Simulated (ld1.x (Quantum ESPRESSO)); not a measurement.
# Cu: excitation energies, all-electron against ultrasoft

* Element: Cu (Z = 29)
* Generator: ld1.x (Quantum ESPRESSO) 7.5
* Type: ultrasoft
* Functional: PBEsol
* Relativity: scalar-relativistic
* Frozen core: [Ne]
* Valence charge: 19
* Reference configuration: 3s2 3p6 3d10 4s1 4p0
* Partial waves: 3s (bound): rcut 1.05, rcutus 1.35 bohr; 4s (bound): rcut 1.05, rcutus 1.35 bohr; 3p (bound): rcut 1.20, rcutus 1.45 bohr; 4p (bound, empty): rcut 1.20, rcutus 1.45 bohr; 3d (bound): rcut 0.75, rcutus 0.95 bohr; 3d channel at 2.9 Ry: rcut 0.75, rcutus 0.95 bohr
* Local potential: all-electron potential smoothed inside 1.20 bohr (lloc = -1)
* Core correction: a·sin(br)/r model core, default radius (core density twice the valence density)
* Augmentation charge: PSQ, inside the norm-conserving radii

Energies are relative to the spin-unpolarised reference configuration 3s2 3p6 3d10 4s1 4p0; without spin polarisation the order of configurations can differ from experiment.

Its overlap operator is not positive definite in a basis up to 400 Ry (lowest eigenvalue s -0.05, p -0.01), so the file is unfit for use: the generalised eigenproblem breaks down once the basis is large enough, and its test numbers describe a broken file.

```tsv
valence configuration	charge	ΔE all-electron (eV)	error AE − PS (meV)
3s2 3p6 3d10 4s0 4p0	+1	8.103	+0.2
3s2 3p6 3d9 4s0 4p0	+2	29.416	+0.2
3s2 3p6 3d8 4s0 4p0	+3	68.408	+17
3s2 3p6 3d9 4s2 4p0	0	1.985	+2.9
3s2 3p5 3d10 4s1 4p0	+1	79.400	+2.0
3s2 3p6 3d9 4s1 4p1	0	6.863	-9.1
3s2 3p6 3d9 4s1 4p0	+1	11.606	+1.2
```

The ghost test of this file was not conclusive.

Timing: the calculation behind this took 1.9 s of wall time on one thread (processor not recorded).
